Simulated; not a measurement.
The numbers below are computed, except where a source is named.
Og, configuration [Rn] 5f14 6d10 7s2 7p6 (a chosen configuration; the ground configuration is not known). Code: a radial shooting solver on a logarithmic mesh with Libxc functionals. Model: scalar-relativistic Kohn-Sham, r2SCAN, spin-polarised, spherical densities, finite nucleus; meta-GGA in the generalised Kohn-Sham scheme; Fermi nuclear charge, rms radius 6.14 fm (estimated from 0.836 A^(1/3) + 0.57 fm).

Normalised radial functions P(r) = r R(r), r in bohr:

| r | 6p | 6d |
|---|---|---|
| 0.0005003 | 0.0031 | 0.0000 |
| 0.0006835 | 0.0049 | 0.0000 |
| 0.0009338 | 0.0078 | 0.0000 |
| 0.001286 | 0.0125 | 0.0001 |
| 0.001757 | 0.0197 | 0.0002 |
| 0.002419 | 0.0312 | 0.0005 |
| 0.003305 | 0.0484 | 0.0010 |
| 0.004516 | 0.0737 | 0.0022 |
| 0.006219 | 0.1104 | 0.0049 |
| 0.008496 | 0.1576 | 0.0105 |
| 0.0117 | 0.2135 | 0.0222 |
| 0.01598 | 0.2607 | 0.0445 |
| 0.02184 | 0.2711 | 0.0842 |
| 0.03007 | 0.1985 | 0.1484 |
| 0.04108 | 0.0164 | 0.2272 |
| 0.05657 | -0.2360 | 0.2864 |
| 0.07729 | -0.3666 | 0.2462 |
| 0.1056 | -0.1661 | 0.0407 |
| 0.1454 | 0.3095 | -0.2688 |
| 0.1986 | 0.4765 | -0.3746 |
| 0.2736 | -0.0873 | -0.0241 |
| 0.3737 | -0.6871 | 0.4754 |
| 0.5106 | -0.2895 | 0.4440 |
| 0.7031 | 0.7939 | -0.2728 |
| 0.9606 | 1.2253 | -0.9300 |
| 1.323 | 0.7961 | -0.9771 |
| 1.807 | 0.2771 | -0.5964 |
| 2.469 | 0.0513 | -0.2341 |
| 3.4 | 0.0042 | -0.0557 |
| 4.645 | 0.0001 | -0.0080 |
| 6.397 | 0.0000 | -0.0005 |
| 8.739 | 0.0000 | 0.0000 |

6p: eigenvalue -114.26 eV, 4 radial nodes at r = 0.0420, 0.119, 0.264, 0.558 bohr, <r> = 1.00 bohr, 90 % of the charge inside 1.41 bohr. 6d: eigenvalue -37.030 eV, 3 radial nodes at r = 0.110, 0.277, 0.634 bohr, <r> = 1.30 bohr, 90 % of the charge inside 1.89 bohr.

The calculation behind this took 0.39 s of wall time on one thread (processor not recorded).
